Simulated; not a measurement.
The multiplicity was assumed; other spin states weren't computed. def2 core potentials replace the inner electrons of Mo.

Computed with PBE-D3(BJ)/def2-SVP. No frequencies were computed at this level.

Input:
```yaml
crystal:
  periodic: [false, false, false]
  atoms:
    - { symbol: Mo, position_ang: [0.388825, 0.003669, 0.152323] }
    - { symbol: O, position_ang: [0.176975, -0.002253, 1.775574] }
    - { symbol: Cl, position_ang: [0.164698, -0.000479, -2.085129] }
    - { symbol: Cl, position_ang: [2.789813, -0.000797, -0.084664] }
    - { symbol: N, position_ang: [-1.975923, 0.002138, 0.030064] }
    - { symbol: H, position_ang: [-2.396848, 0.87951, -0.252701] }
    - { symbol: H, position_ang: [-2.344354, -0.730457, -0.56555] }
    - { symbol: H, position_ang: [-2.222347, -0.185325, 0.995864] }
    - { symbol: N, position_ang: [0.590123, 2.260936, -0.013107] }
    - { symbol: H, position_ang: [1.536566, 2.38625, -0.379306] }
    - { symbol: H, position_ang: [-0.049439, 2.83622, -0.556056] }
    - { symbol: H, position_ang: [0.590726, 2.569948, 0.957046] }
    - { symbol: N, position_ang: [0.606528, -2.253503, -0.009661] }
    - { symbol: H, position_ang: [-0.034788, -2.843434, -0.534218] }
    - { symbol: H, position_ang: [1.547615, -2.367362, -0.392984] }
    - { symbol: H, position_ang: [0.631832, -2.55486, 0.962504] }
basis:
  gaussian: { orbitals: def2-svp }
hamiltonian:
  xc: pbe
  dispersion: d3bj
relax:
  max_steps: 150
```

Output:

```
[...]
mean field evaluation 4: about -33535.4930 eV, gradient 4.6e1 eV
mean field evaluation 8: about -33540.3530 eV, gradient 1.5e1 eV
mean field evaluation 16: about -33540.6719 eV, gradient 8.4e-2 eV
mean field -33540.67192624 eV, -1232.5969586054 hartree, gradient 6.8e-5 eV, S^2 0.000000; 0 other end points of the search recorded, 0 dependent functions left out
reference -33540.67200707 eV, -1232.5969615756 hartree; 43, 43 occupied and 125, 125 virtual orbitals, 1874 factors
relax step   1: F+E_penalty+E_count = -33541.23109068 eV  Δ(F+E_penalty+E_count) = +0.000e0 eV  max|allowed force component| = 4.262e0 eV/Å  Δτ_max = 0.0000 Å  (35 SCF iters, accepted)
these checks for a lower state are left out or cut short: starts, cluster_reference, orbital_swaps, neighbouring_geometries, increment
1874 factors; their error is unknown
mean field evaluation 32: about -33541.2117 eV, gradient 1.2e-5 eV
mean field -33541.21174269 eV, -1232.6167964938 hartree, gradient 1.2e-5 eV, S^2 0.000000; 0 other end points of the search recorded, 0 dependent functions left out
reference -33541.21182456 eV, -1232.6167995026 hartree; 43, 43 occupied and 125, 125 virtual orbitals, 1874 factors
relax step   2: F+E_penalty+E_count = -33541.76200424 eV  Δ(F+E_penalty+E_count) = -5.309e-1 eV  max|allowed force component| = 5.811e-1 eV/Å  Δτ_max = 0.1964 Å  (40 SCF iters, accepted)
these checks for a lower state are left out or cut short: starts, cluster_reference, orbital_swaps, neighbouring_geometries, increment
1874 factors; their error is unknown
mean field -33541.27790454 eV, -1232.6192278969 hartree, gradient 6.6e-6 eV, S^2 0.000000; 0 other end points of the search recorded, 0 dependent functions left out
reference -33541.27798578 eV, -1232.6192308825 hartree; 43, 43 occupied and 125, 125 virtual orbitals, 1874 factors
relax step   3: F+E_penalty+E_count = -33541.83320948 eV  Δ(F+E_penalty+E_count) = -7.121e-2 eV  max|allowed force component| = 5.148e-1 eV/Å  Δτ_max = 0.1947 Å  (33 SCF iters, accepted)
these checks for a lower state are left out or cut short: starts, cluster_reference, orbital_swaps, neighbouring_geometries, increment
1874 factors; their error is unknown
mean field -33541.28634411 eV, -1232.6195380454 hartree, gradient 9.5e-6 eV, S^2 0.000000; 0 other end points of the search recorded, 0 dependent functions left out
reference -33541.28642508 eV, -1232.6195410212 hartree; 43, 43 occupied and 125, 125 virtual orbitals, 1874 factors
relax step   4: F+E_penalty+E_count = -33541.84391184 eV  Δ(F+E_penalty+E_count) = -1.070e-2 eV  max|allowed force component| = 4.780e-1 eV/Å  Δτ_max = 0.1486 Å  (33 SCF iters, accepted)
these checks for a lower state are left out or cut short: starts, cluster_reference, orbital_swaps, neighbouring_geometries, increment
1874 factors; their error is unknown
mean field -33541.31371019 eV, -1232.6205437304 hartree, gradient 1.6e-5 eV, S^2 0.000000; 0 other end points of the search recorded, 0 dependent functions left out
reference -33541.31379120 eV, -1232.6205467076 hartree; 43, 43 occupied and 125, 125 virtual orbitals, 1874 factors
relax step   5: F+E_penalty+E_count = -33541.87095563 eV  Δ(F+E_penalty+E_count) = -2.704e-2 eV  max|allowed force component| = 3.351e-1 eV/Å  Δτ_max = 0.0705 Å  (32 SCF iters, accepted)
these checks for a lower state are left out or cut short: starts, cluster_reference, orbital_swaps, neighbouring_geometries, increment
1874 factors; their error is unknown
mean field -33541.33740900 eV, -1232.6214146456 hartree, gradient 1.4e-5 eV, S^2 0.000000; 0 other end points of the search recorded, 0 dependent functions left out
reference -33541.33748988 eV, -1232.6214176178 hartree; 43, 43 occupied and 125, 125 virtual orbitals, 1874 factors
relax step   6: F+E_penalty+E_count = -33541.89547528 eV  Δ(F+E_penalty+E_count) = -2.452e-2 eV  max|allowed force component| = 2.985e-1 eV/Å  Δτ_max = 0.2000 Å  (32 SCF iters, accepted)
these checks for a lower state are left out or cut short: starts, cluster_reference, orbital_swaps, neighbouring_geometries, increment
1874 factors; their error is unknown
mean field evaluation 64: about -33541.3429 eV, gradient 2.6e-1 eV
mean field -33541.34302646 eV, -1232.6216210836 hartree, gradient 1.3e-5 eV, S^2 0.000000; 0 other end points of the search recorded, 0 dependent functions left out
reference -33541.34310755 eV, -1232.6216240634 hartree; 43, 43 occupied and 125, 125 virtual orbitals, 1874 factors
relax step   7: F+E_penalty+E_count = -33541.90144203 eV  Δ(F+E_penalty+E_count) = -5.967e-3 eV  max|allowed force component| = 7.064e-1 eV/Å  Δτ_max = 0.2000 Å  (38 SCF iters, accepted)
these checks for a lower state are left out or cut short: starts, cluster_reference, orbital_swaps, neighbouring_geometries, increment
1874 factors; their error is unknown
mean field -33541.35033008 eV, -1232.6218894867 hartree, gradient 1.7e-5 eV, S^2 0.000000; 0 other end points of the search recorded, 0 dependent functions left out
reference -33541.35041105 eV, -1232.6218924621 hartree; 43, 43 occupied and 125, 125 virtual orbitals, 1874 factors
relax step   8: F+E_penalty+E_count = -33541.90480133 eV  Δ(F+E_penalty+E_count) = -3.359e-3 eV  max|allowed force component| = 2.477e-1 eV/Å  Δτ_max = 0.2000 Å  (32 SCF iters, accepted)
these checks for a lower state are left out or cut short: starts, cluster_reference, orbital_swaps, neighbouring_geometries, increment
1874 factors; their error is unknown
mean field -33541.37776777 eV, -1232.6228978031 hartree, gradient 1.3e-5 eV, S^2 0.000000; 0 other end points of the search recorded, 0 dependent functions left out
reference -33541.37784860 eV, -1232.6229007737 hartree; 43, 43 occupied and 125, 125 virtual orbitals, 1874 factors
relax step   9: F+E_penalty+E_count = -33541.93219289 eV  Δ(F+E_penalty+E_count) = -2.739e-2 eV  max|allowed force component| = 1.364e-1 eV/Å  Δτ_max = 0.1141 Å  (31 SCF iters, accepted)
these checks for a lower state are left out or cut short: starts, cluster_reference, orbital_swaps, neighbouring_geometries, increment
1874 factors; their error is unknown
mean field -33541.38588039 eV, -1232.6231959366 hartree, gradient 1.4e-5 eV, S^2 0.000000; 0 other end points of the search recorded, 0 dependent functions left out
reference -33541.38596114 eV, -1232.6231989038 hartree; 43, 43 occupied and 125, 125 virtual orbitals, 1874 factors
relax step  10: F+E_penalty+E_count = -33541.94391708 eV  Δ(F+E_penalty+E_count) = -1.172e-2 eV  max|allowed force component| = 2.386e-1 eV/Å  Δτ_max = 0.0866 Å  (32 SCF iters, accepted)
these checks for a lower state are left out or cut short: starts, cluster_reference, orbital_swaps, neighbouring_geometries, increment
1874 factors; their error is unknown
mean field evaluation 96: about -33541.3895 eV, gradient 1.3e-5 eV
mean field -33541.38953485 eV, -1232.6233302354 hartree, gradient 1.3e-5 eV, S^2 0.000000; 0 other end points of the search recorded, 0 dependent functions left out
reference -33541.38961562 eV, -1232.6233332036 hartree; 43, 43 occupied and 125, 125 virtual orbitals, 1874 factors
relax step  11: F+E_penalty+E_count = -33541.94856480 eV  Δ(F+E_penalty+E_count) = -4.648e-3 eV  max|allowed force component| = 1.056e-1 eV/Å  Δτ_max = 0.0251 Å  (34 SCF iters, accepted)
these checks for a lower state are left out or cut short: starts, cluster_reference, orbital_swaps, neighbouring_geometries, increment
1874 factors; their error is unknown
mean field -33541.39255940 eV, -1232.6234413854 hartree, gradient 1.4e-5 eV, S^2 0.000000; 0 other end points of the search recorded, 0 dependent functions left out
reference -33541.39264012 eV, -1232.6234443520 hartree; 43, 43 occupied and 125, 125 virtual orbitals, 1874 factors
relax step  12: F+E_penalty+E_count = -33541.95196262 eV  Δ(F+E_penalty+E_count) = -3.398e-3 eV  max|allowed force component| = 3.847e-2 eV/Å  Δτ_max = 0.0735 Å  (33 SCF iters, accepted)
these checks for a lower state are left out or cut short: starts, cluster_reference, orbital_swaps, neighbouring_geometries, increment
1874 factors; their error is unknown
mean field -33541.39313009 eV, -1232.6234623579 hartree, gradient 1.2e-5 eV, S^2 0.000000; 0 other end points of the search recorded, 0 dependent functions left out
reference -33541.39321087 eV, -1232.6234653264 hartree; 43, 43 occupied and 125, 125 virtual orbitals, 1874 factors
relax step  13: F+E_penalty+E_count = -33541.95251883 eV  Δ(F+E_penalty+E_count) = -5.562e-4 eV  max|allowed force component| = 2.324e-2 eV/Å  Δτ_max = 0.0267 Å  (34 SCF iters, accepted)
these checks for a lower state are left out or cut short: starts, cluster_reference, orbital_swaps, neighbouring_geometries, increment
1874 factors; their error is unknown
mean field -33541.39353424 eV, -1232.6234772101 hartree, gradient 1.3e-5 eV, S^2 0.000000; 0 other end points of the search recorded, 0 dependent functions left out
reference -33541.39361498 eV, -1232.6234801775 hartree; 43, 43 occupied and 125, 125 virtual orbitals, 1874 factors
relax step  14: F+E_penalty+E_count = -33541.95327500 eV  Δ(F+E_penalty+E_count) = -7.562e-4 eV  max|allowed force component| = 5.579e-2 eV/Å  Δτ_max = 0.0517 Å  (33 SCF iters, accepted)
these checks for a lower state are left out or cut short: starts, cluster_reference, orbital_swaps, neighbouring_geometries, increment
1874 factors; their error is unknown
mean field -33541.39391964 eV, -1232.6234913735 hartree, gradient 1.3e-5 eV, S^2 0.000000; 0 other end points of the search recorded, 0 dependent functions left out
reference -33541.39400041 eV, -1232.6234943415 hartree; 43, 43 occupied and 125, 125 virtual orbitals, 1874 factors
relax step  15: F+E_penalty+E_count = -33541.95361209 eV  Δ(F+E_penalty+E_count) = -3.371e-4 eV  max|allowed force component| = 2.942e-2 eV/Å  Δτ_max = 0.0110 Å  (34 SCF iters, accepted)
these checks for a lower state are left out or cut short: starts, cluster_reference, orbital_swaps, neighbouring_geometries, increment
1874 factors; their error is unknown
mean field evaluation 128: about -33541.3941 eV, gradient 1.4e-4 eV
mean field -33541.39410605 eV, -1232.6234982239 hartree, gradient 1.3e-5 eV, S^2 0.000000; 0 other end points of the search recorded, 0 dependent functions left out
reference -33541.39418683 eV, -1232.6235011924 hartree; 43, 43 occupied and 125, 125 virtual orbitals, 1874 factors
relax step  16: F+E_penalty+E_count = -33541.95382418 eV  Δ(F+E_penalty+E_count) = -2.121e-4 eV  max|allowed force component| = 1.030e-2 eV/Å  Δτ_max = 0.0161 Å  (34 SCF iters, accepted)
these checks for a lower state are left out or cut short: starts, cluster_reference, orbital_swaps, neighbouring_geometries, increment
1874 factors; their error is unknown
mean field -33541.39411266 eV, -1232.6234984667 hartree, gradient 1.3e-5 eV, S^2 0.000000; 0 other end points of the search recorded, 0 dependent functions left out
reference -33541.39419345 eV, -1232.6235014357 hartree; 43, 43 occupied and 125, 125 virtual orbitals, 1874 factors
relax step  17: F+E_penalty+E_count = -33541.95384974 eV  Δ(F+E_penalty+E_count) = -2.555e-5 eV  max|allowed force component| = 1.638e-2 eV/Å  Δτ_max = 0.0166 Å  (34 SCF iters, accepted)
these checks for a lower state are left out or cut short: starts, cluster_reference, orbital_swaps, neighbouring_geometries, increment
1874 factors; their error is unknown
mean field -33541.39415614 eV, -1232.6235000647 hartree, gradient 2.2e-5 eV, S^2 0.000000; 0 other end points of the search recorded, 0 dependent functions left out
reference -33541.39423693 eV, -1232.6235030336 hartree; 43, 43 occupied and 125, 125 virtual orbitals, 1874 factors
relax step  18: F+E_penalty+E_count = -33541.95387530 eV  Δ(F+E_penalty+E_count) = -2.557e-5 eV  max|allowed force component| = 5.943e-3 eV/Å  Δτ_max = 0.0043 Å  (26 SCF iters, accepted)
1874 factors; their error is unknown
mean field evaluation 160: about -33541.4888 eV, gradient 1.3e-1 eV
mean field -33541.39415614 eV, -1232.6235000647 hartree, gradient 2.4e-5 eV, S^2 0.000000; 2 other end points of the search recorded, 0 dependent functions left out
reference -33541.39423693 eV, -1232.6235030336 hartree; 43, 43 occupied and 125, 125 virtual orbitals, 1874 factors
Total energy: -33541.95395609 eV, -1232.6440723333 hartree
Atom 0 at     0.416395     0.015555     0.374397 Å, force    -0.005943     0.000664     0.000873 eV/Å
Atom 1 at     0.229882     0.080642     2.048069 Å, force     0.000763    -0.000001    -0.000809 eV/Å
Atom 2 at    -0.192691    -0.084592    -2.152620 Å, force    -0.000975    -0.000167    -0.000486 eV/Å
Atom 3 at     2.781145     0.004591    -0.054555 Å, force    -0.000364    -0.000308     0.000581 eV/Å
Atom 4 at    -1.875931     0.007122     0.290513 Å, force     0.003996    -0.001813    -0.000281 eV/Å
Atom 5 at    -2.348192     0.844284     0.659388 Å, force    -0.000867     0.001617    -0.000764 eV/Å
Atom 6 at    -2.032757    -0.032745    -0.732460 Å, force    -0.001259     0.000805     0.000099 eV/Å
Atom 7 at    -2.344428    -0.801499     0.722552 Å, force    -0.000414    -0.000637     0.000073 eV/Å
Atom 8 at     0.616427     2.165306    -0.139301 Å, force     0.001232     0.002149    -0.000628 eV/Å
Atom 9 at     1.630440     2.378361    -0.145352 Å, force    -0.004542     0.001806     0.000141 eV/Å
Atom 10 at     0.281786     2.254697    -1.112408 Å, force     0.001649    -0.001580     0.004180 eV/Å
Atom 11 at     0.136275     2.863681     0.443189 Å, force     0.004205    -0.002653    -0.002680 eV/Å
Atom 12 at     0.625056    -2.166795     0.029996 Å, force    -0.000686     0.000494    -0.001639 eV/Å
Atom 13 at     0.297655    -2.327799    -0.936286 Å, force     0.000322     0.001493    -0.003112 eV/Å
Atom 14 at     1.638757    -2.379565     0.047099 Å, force     0.001443    -0.001524     0.000480 eV/Å
Atom 15 at     0.140182    -2.821042     0.657779 Å, force     0.001440    -0.000345     0.003974 eV/Å
Dipole moment:    -1.096245     0.007149     0.249826 e Å
```

Cost: around 2.2 core-minutes (rough).
